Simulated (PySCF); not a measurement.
# Electron correlation in Mg (magnesium, neutral)

[Ne] 3s1 4s1, high-spin 3S determinant (an excited configuration). All numbers are calculated (PySCF 2.14, the spin-free X2C one-electron Hamiltonian (Gaussian nucleus), in aug-cc-pCVTZ-DK (8s7p5d3f, 75 functions)). Frozen: [Ne]; 2 electrons correlated.

With two correlated electrons CCSD is exact within the correlated space (frozen core and kept virtual orbitals).

```csv
level,correlation energy (mhartree)
CCSD,-4.23
```

Diagnostics: T1 = 0.015, D1 = 0.0306, largest double amplitude 0.059.

The outer electron is Rydberg-like, and this basis confines it to a smaller radius and binds it less than a complete one would.

Cost of the coupled-cluster step: of the order of 5 core-seconds, for 2 correlated electrons.
